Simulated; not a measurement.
Program: an electronic-structure code. Geometries: PBE0-D4/def2-TZVP. ΔE: electronic, gas phase. CCSD(T)/CBS adds triple-zeta CCSD(T) − MP2 to the extrapolated MP2 energy (def2 sets, frozen cores). Functionals use def2-TZVPP. B3LYP here is the variant with VWN-RPA as its local correlation; programs differ in this. For As outer-core shells are correlated without core-valence functions, which leaves a few kJ/mol of doubt a bond. Scalar relativity is left out up to krypton. One conformer a species, not always the lowest.

`O=C([SiH3])O[SiH3]` + `N[AsH2]` → `N[AsH][SiH3]` + `O=CO[SiH3]`  (ligand exchange at the Si–C bond)

`O=C([SiH3])O[SiH3]`:

```xyz
11

O    -0.378   -1.180   -0.926
C    -0.339   -0.097   -0.399
Si   -1.482    1.349   -0.943
O     0.507    0.170    0.605
Si    1.531   -1.092    1.109
H    -1.204    1.598   -2.377
H    -2.877    0.881   -0.763
H    -1.226    2.566   -0.137
H     2.426   -1.504    0.006
H     2.306   -0.463    2.202
H     0.736   -2.229    1.622
```

`N[AsH2]`:

Cartesian coordinates in Å:
```
N -0.315 -0.369 -0.825
As 0.587 -0.383 0.794
H -0.812 0.487 -1.026
H 0.321 -0.565 -1.586
H -0.663 -0.283 1.659
H 0.882 1.113 0.984
```

`N[AsH][SiH3]`:

Z-matrix (Å, degrees):
```
Si
As 1 2.365
H 1 1.488 2 108.9
H 1 1.485 2 109.3 3 -119.4
H 1 1.489 2 111.1 3 120.3
N 2 1.864 1 95.0 3 -163.5
H 2 1.537 1 91.9 3 -61.8
H 6 1.011 2 114.1 1 62.6
H 6 1.011 2 110.5 1 -174.5
```

`O=CO[SiH3]`:

```xyz
8

O     1.526    0.290    1.023
C     0.840   -0.692    1.004
O    -0.243   -0.833    0.245
Si   -0.676    0.466   -0.760
H     1.025   -1.590    1.610
H    -1.892   -0.035   -1.436
H    -0.980    1.661    0.055
H     0.400    0.732   -1.740
```

| level | ΔE (kcal/mol) | difference from CCSD(T)/CBS |
| --- | --- | --- |
| PBE-D4 | -10.2 | -0.6 |
| r2SCAN-D4 | -9.8 | -0.2 |
| PBE0-D4 | -10.8 | -1.2 |
| ωB97X-V | -9.1 | 0.5 |
| ωB97M-V | -9.0 | 0.6 |
| B2PLYP | -9.2 | 0.4 |
| r2SCAN | -9.8 | -0.2 |
| PBE0 | -10.8 | -1.2 |
| B3LYP | -9.0 | 0.6 |
| HF/def2-TZVPP | -9.5 | 0.1 |
| MP2/def2-TZVPP | -10.1 | -0.5 |
| CCSD(T)/def2-TZVPP | -9.4 | 0.2 |
| HF/def2-QZVPP | -9.3 | 0.3 |
| SCS-MP2/def2-QZVPP | -9.3 | 0.3 |
| HF/CBS(def2) | -9.3 | 0.3 |
| CCSD/CBS(def2) | -9.8 | -0.2 |
| CCSD(T)/CBS | -9.6 | 0 |

Largest T1 diagnostic among the species: 0.016.

CCSD(T)/CBS has its own doubt, a few kJ/mol and more with outer-core shells, so smaller differences from it don't rank the levels.

Wall-clock times of runs on species here (6 to 11 atoms): PBE-D4/def2-TZVPP single point (4 runs), 1.4 to 3.4 s each on 2 to 4 threads; r2SCAN-D4/def2-TZVPP single point (4 runs), 3 to 6.5 s each on 2 to 4 threads; B97M-V/def2-TZVPP single point (3 runs), 4.3 to 12 s each on 2 threads; wB97M-V/def2-TZVPP single point (4 runs), 6 to 16 s each on 2 to 4 threads; PBE0-D4/def2-TZVP relaxation (4 runs), 14 to 38 s each on 2 to 4 threads; CCSD(T)/def2-TZVPP single point (4 runs), 14 s to 2.7 min each on 2 to 4 threads. They ran on various Arm Neoverse and Intel Xeon processors. The hosts were shared, and the program was a development build.
